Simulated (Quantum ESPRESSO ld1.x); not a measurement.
The numbers below are computed, except where a source is named.
Species: Th0.25-. Configuration: [Rn] 5f0.75 6d1.5 7s2 (fractional occupations, a model configuration). Level of theory: Dirac Kohn-Sham, revPBE, spin-unpolarised, spherical densities, point nucleus; open shells are shared between the two j in proportion to 2j + 1 (ld1.x of Quantum ESPRESSO 7.5).

Unscreened Slater integrals over Kohn-Sham orbitals (cm^-1). Large and small components are both included.

\begin{tabular}{lr}
integral & value \\ \hline
F0(5f7/2,5f7/2) & 113590 \\
F2(5f7/2,5f7/2) & 53493 \\
F4(5f7/2,5f7/2) & 33998 \\
F6(5f7/2,5f7/2) & 24636 \\
F0(5f7/2,5f5/2) & 116100 \\
F2(5f7/2,5f5/2) & 54898 \\
F4(5f7/2,5f5/2) & 34942 \\
G2(5f7/2,5f5/2) & 54847 \\
G4(5f7/2,5f5/2) & 34918 \\
G6(5f7/2,5f5/2) & 25321 \\
F0(5f7/2,6d5/2) & 69134 \\
F2(5f7/2,6d5/2) & 23822 \\
F4(5f7/2,6d5/2) & 13221 \\
G1(5f7/2,6d5/2) & 19171 \\
G3(5f7/2,6d5/2) & 12702 \\
G5(5f7/2,6d5/2) & 9140.3 \\
F0(5f7/2,6d3/2) & 72981 \\
F2(5f7/2,6d3/2) & 26359 \\
G3(5f7/2,6d3/2) & 14529 \\
G5(5f7/2,6d3/2) & 10449 \\
F0(5f5/2,5f5/2) & 118740 \\
F2(5f5/2,5f5/2) & 56420 \\
F4(5f5/2,5f5/2) & 35973 \\
F0(5f5/2,6d5/2) & 69817 \\
F2(5f5/2,6d5/2) & 23423 \\
F4(5f5/2,6d5/2) & 12845 \\
G1(5f5/2,6d5/2) & 17859 \\
G3(5f5/2,6d5/2) & 12032 \\
G5(5f5/2,6d5/2) & 8708.7 \\
F0(5f5/2,6d3/2) & 73762 \\
F2(5f5/2,6d3/2) & 26003 \\
G1(5f5/2,6d3/2) & 20666 \\
G3(5f5/2,6d3/2) & 13856 \\
F0(6d5/2,6d5/2) & 55605 \\
F2(6d5/2,6d5/2) & 27813 \\
F4(6d5/2,6d5/2) & 17988 \\
F0(6d5/2,6d3/2) & 57531 \\
F2(6d5/2,6d3/2) & 28831 \\
G2(6d5/2,6d3/2) & 28762 \\
G4(6d5/2,6d3/2) & 18647 \\
F0(6d3/2,6d3/2) & 59657 \\
F2(6d3/2,6d3/2) & 30101 \\
\end{tabular}

Time and hardware: the run behind this needed 1.1 s of wall time on one thread (processor not recorded).
